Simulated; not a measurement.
The lawrencium ion Lr27+, configuration [Xe] 4f14 5d8 (the NIST ground configuration). Calculated with a radial shooting solver on a logarithmic mesh with Libxc functionals: non-relativistic Kohn-Sham, LB94 model potential, spin-polarised, spherical densities, point nucleus; open shells are filled with parallel spins first (spin-orbit coupling, left out, can overturn this in heavy ions); relativity is left out, which matters for an element this heavy.

Normalised radial functions P(r) = r R(r), r in bohr:

| r | 5s down | 5p down | 5d up |
|---|---|---|---|
| 0.0007237 | 0.0682 | 0.0016 | 0.0000 |
| 0.00108 | 0.0980 | 0.0034 | 0.0000 |
| 0.001598 | 0.1371 | 0.0073 | 0.0001 |
| 0.002384 | 0.1877 | 0.0157 | 0.0003 |
| 0.003528 | 0.2438 | 0.0324 | 0.0009 |
| 0.005263 | 0.2951 | 0.0658 | 0.0027 |
| 0.007788 | 0.3114 | 0.1258 | 0.0080 |
| 0.01162 | 0.2460 | 0.2272 | 0.0232 |
| 0.0172 | 0.0532 | 0.3627 | 0.0622 |
| 0.02565 | -0.2604 | 0.4814 | 0.1546 |
| 0.03796 | -0.4955 | 0.4322 | 0.3282 |
| 0.05664 | -0.2966 | 0.0365 | 0.5633 |
| 0.08382 | 0.3867 | -0.5458 | 0.6412 |
| 0.125 | 0.6561 | -0.5494 | 0.1895 |
| 0.1851 | -0.3414 | 0.4518 | -0.6678 |
| 0.2761 | -0.9331 | 0.8859 | -0.7601 |
| 0.4086 | 0.5895 | -0.5681 | 0.5557 |
| 0.6095 | 1.6040 | -1.5777 | 1.5116 |
| 0.902 | 0.7145 | -0.7683 | 0.8690 |
| 1.346 | 0.0710 | -0.0887 | 0.1337 |
| 1.991 | 0.0011 | -0.0017 | 0.0038 |

5s down: eigenvalue -1019.3 eV, 4 radial nodes at r = 0.0186, 0.0683, 0.167, 0.363 bohr, <r> = 0.599 bohr, 90 % of the charge inside 0.835 bohr. 5p down: eigenvalue -950.97 eV, 3 radial nodes at r = 0.0581, 0.159, 0.362 bohr, <r> = 0.611 bohr, 90 % of the charge inside 0.856 bohr. 5d up: eigenvalue -828.08 eV, 2 radial nodes at r = 0.137, 0.356 bohr, <r> = 0.636 bohr, 90 % of the charge inside 0.901 bohr.

The calculation behind this took 0.21 s of wall time on one thread (processor not recorded).
